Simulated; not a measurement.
Input:

Input:
```yaml
crystal:
  periodic: [false, false, false]
  atoms:
    - {symbol: Ti, position_ang: [0.01147195, -0.04122247, -0.01974891]}
    - {symbol: O, position_ang: [1.49035328, -0.56621746, -0.35595347]}
    - {symbol: F, position_ang: [-0.58342771, -0.37305303, 1.64547716]}
    - {symbol: F, position_ang: [-0.76937331, 0.97712347, -1.28079896]}
basis:
  gaussian:
    orbitals: STO-3G
magnetization: {spin_polarized: false}
correlation: {method: ccsd_t, electrons: outside_noble_gas}
```

Task: Which total energy does the run end on?

Result: -1110.14098 Eh (CCSD(T)/STO-3G). The basis has 33 functions.
